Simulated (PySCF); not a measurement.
These compounds are isomers of formula C₉H₈F₂O.

A. SMILES C=Cc1ccccc1OC(F)F
B. `c1c2c(ccc1)[C@@H](C(F)F)OC2`
C. `C1=CC=C(C(F)F)C2=C1COC2`

Spectrum 1. ¹H NMR (500 MHz, computed): δ 8.02 (d, 1H), 7.68 (m, 1H), 7.65 (m, 1H), 7.62 (m, 1H), 7.45 (m, 1H), 6.24 (m, 1H), 6.22 (m, 1H), 5.82 (m, 1H). ¹³C{¹H} NMR (computed): δ 158.1 (C), 138.4 (CH), 136.7 (C), 135.2 (CH), 132.8 (CH), 131.5 (CH), 131.4 (CH), 125.9 (CH), 123.6 (CH2).

Spectrum 2. ¹H NMR (500 MHz, computed): δ 7.66 (m, 1H), 7.62 (m, 1H), 7.43 (m, 1H), 6.84 (m, 1H), 5.89 (s, 2H), 5.57 (s, 2H). ¹³C{¹H} NMR (computed): δ 149.0 (C), 147.3 (C), 134.6 (C), 132.3 (CH), 131.1 (CH), 128.8 (CH), 123.4 (CH), 78.5 (CH2), 78.0 (CH2).

Spectrum 3. ¹H NMR (500 MHz, computed): δ 7.83 (d, 1H), 7.69 (m, 1H), 7.63 (m, 1H), 7.56 (m, 1H), 6.21 (m, 1H), 5.53 (m, 1H), 5.49 (m, 1H), 5.43 (m, 1H). ¹³C{¹H} NMR (computed): δ 147.4 (C), 141.8 (C), 134.1 (CH), 132.9 (CH), 128.9 (CH), 125.8 (CH), 123.0 (CH), 89.5 (CH), 79.2 (CH2).

Computed data (PySCF): shieldings: GIAO PBE0/pcSseg-1, GFN2-xTB geometry. Fast rotation and ring inversion assumed for equivalent nuclei, no solvent model, non-relativistic Hamiltonian, single conformer.

References, each an isolated molecule treated in the same way: ¹H, ¹³C against TMS. Splittings of carbon signals by F and P are missing where no couplings were computed. Where no couplings were computed, multiplicities follow the n + 1 count of equivalent neighbours, and m marks all less simple cases (inequivalent or close neighbours, rings, F or P nearby). Shifts are as computed. Against solution values, carbons near 30 ppm lie about +3 ppm off and those near 130 ppm about +5 ppm. Of 1211 compounds with measured shifts, 218 miss one by over three times the rms of a fit or turn the order of signals round; such compounds aren't used in these exercises.

Task: Match each spectrum to its structure.

Result: 1–A, 2–C, 3–B.

- Spectrum 1 (A): 9 ¹³C signals; δC 158.1 is an aromatic carbon bearing oxygen; δC 138.4 is an alkene CH.
- Spectrum 2 (C): 9 ¹³C signals; δC 132.3 is an aromatic CH; δC 131.1 is an aromatic CH.
- Spectrum 3 (B): 9 ¹³C signals; δC 134.1 is an aromatic CH; δC 132.9 is an aromatic CH.

Time and hardware: 3 timed runs behind this (PBE0/pcSseg-1 NMR shielding; inputs of 20 atoms) needed 47 to 52 s of wall time each, on one thread of Arm Neoverse V1 or Intel Xeon 6975P-C (where recorded). Some hosts were shared with other jobs, which can slow a run.
